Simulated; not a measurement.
Reactions of CF3NSn (`N#[C][Sn]([F])([F])[F]`).

Program: an electronic-structure code. Geometries: PBE0-D4/def2-TZVP. ΔE: electronic, gas phase. CBS: MP2 limit from def2 TZ/QZ plus the TZ coupled-cluster correction, frozen cores. This one scheme is used for every species. Functionals use def2-TZVPP. Elements past krypton have def2 core potentials. For Sn outer-core shells are correlated without core-valence functions, which leaves a few kJ/mol of doubt a bond. One conformer a species, not always the lowest.

```csv
reaction,CCSD(T)/CBS(def2) (kcal/mol)
`N#[C][Sn]([F])([F])[F]` + `N=C=O` → `O=C=[N][Sn]([F])([F])[F]` + `C#N`,?
`N#[C][Sn]([F])([F])[F]` + `N#CB(F)Cl` → `N#[C][Sn]([F])([F])[C]#N` + `FB(F)Cl`,-16.4
`N#[C][Sn]([F])([F])[F]` + dimethylamine → `C[N](C)[Sn]([F])([F])[F]` + `C#N`,-4.6
`N#[C][Sn]([F])([F])[F]` + `C=CC(C)C` → `C=[CH][Sn]([F])([F])[F]` + `CC(C)C#N`,-9.1
`N#[C][Sn]([F])([F])[F]` + `N#[C][SnH2][F]` → `[F][Sn]([F])([F])[F]` + `N#[C][SnH2][C]#N`,-1.4
`N#[C][Sn]([F])([F])[F]` + H₂ → `N#[C][SnH]([F])[F]` + H–F,?
`N#[C][Sn]([F])([F])[F]` + ethanol → `CCOC#N` + `[F][SnH]([F])[F]`,?
`N#[C][Sn]([F])([F])[F]` + trichlorosilane → `N#C[Si](Cl)(Cl)Cl` + `[F][SnH]([F])[F]`,-8.2
`N#[C][Sn]([F])([F])[F]` + HCl → `[F][Sn]([F])([F])[Cl]` + `C#N`,-19.1
`N#[C][Sn]([F])([F])[F]` + `O=C=[N][AlH2]` → `O=C=[N][Sn]([F])([F])[F]` + `N#[C][AlH2]`,9.2
```

(1) Fill in the missing values. (Estimate.)

Largest T1 diagnostic: 0.018, for `N=C=O`.

## Answers

(1) Computed: `N#[C][Sn]([F])([F])[F]` + `N=C=O` → `O=C=[N][Sn]([F])([F])[F]` + `C#N`: -9.3 kcal/mol; `N#[C][Sn]([F])([F])[F]` + H₂ → `N#[C][SnH]([F])[F]` + H–F: +2.3 kcal/mol; `N#[C][Sn]([F])([F])[F]` + ethanol → `CCOC#N` + `[F][SnH]([F])[F]`: +13.6 kcal/mol.

Wall times of runs on species here (2 to 15 atoms): PBE0-D4/def2-TZVPP single point (27 runs), 0.05 to 10 s each on 2 to 4 threads, plus one NVIDIA H100 GPU for one of the runs; PBE0-D4/def2-TZVP vibrational analysis (26 runs), 0.15 s to 4 min each on 2 to 4 threads, plus one NVIDIA H100 GPU for 2 of the runs. They ran on various AMD EPYC, Arm Neoverse and Intel Xeon processors (where recorded). Some hosts and some GPUs were shared, and the program was a development build.
